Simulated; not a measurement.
Effect of the nuclear size on neutral radon, [Rn]. All-electron calculation, Dirac Kohn-Sham, LDA (Slater exchange, Perdew-Wang correlation), spin-unpolarised, spherical densities, finite nucleus; Fermi nuclear charge, rms radius 5.6915 fm. Program: a radial shooting solver on a logarithmic mesh with Libxc functionals. The rms radius is varied about that value; shifts are against it.

| rms radius (fm) | total energy shift (eV) | density at nucleus (e/bohr^3) | 1s1/2 shift (meV) | 2s1/2 shift (meV) | 5p1/2 shift (meV) | 6s1/2 shift (meV) | 6p1/2 shift (meV) | 6p3/2 shift (meV) | 7s1/2 (empty) shift (meV) |
|---|---|---|---|---|---|---|---|---|---|
| 5.111 | -38.7 | 3.944e+06 | -15300 | -2420 | -0.194 | -5.02 | 0.114 | 0.336 | -0.392 |
| 5.3216 | -24.9 | 3.868e+06 | -9830 | -1550 | -0.126 | -3.23 | 0.074 | 0.216 | -0.252 |
| 5.6915 | 0 | 3.744e+06 | 0.000 | 0.000 | 0.000 | 0.000 | 0.000 | 0.000 | 0.000 |
| 6.0102 | 22.2 | 3.646e+06 | 8740 | 1380 | 0.114 | 2.87 | -0.065 | -0.192 | 0.224 |
| 7.103 | 103 | 3.362e+06 | 40500 | 6410 | 0.551 | 13.3 | -0.300 | -0.893 | 1.04 |

Slopes of the eigenvalues against <r^2> in GHz/fm^2, as finite differences over the two radii next to the reference (eigenvalue slopes, not the field-shift constants of lines): 1s1/2 576000, 2s1/2 91000, 5p1/2 7.44, 6s1/2 189, 6p1/2 -4.29, 6p3/2 -12.7, 7s1/2 (empty) 14.8.

Time and hardware: 5 timed runs behind this took 0.17 s of wall time each, on one thread of Arm Neoverse V2. The hosts were shared with other jobs, which can slow a run.
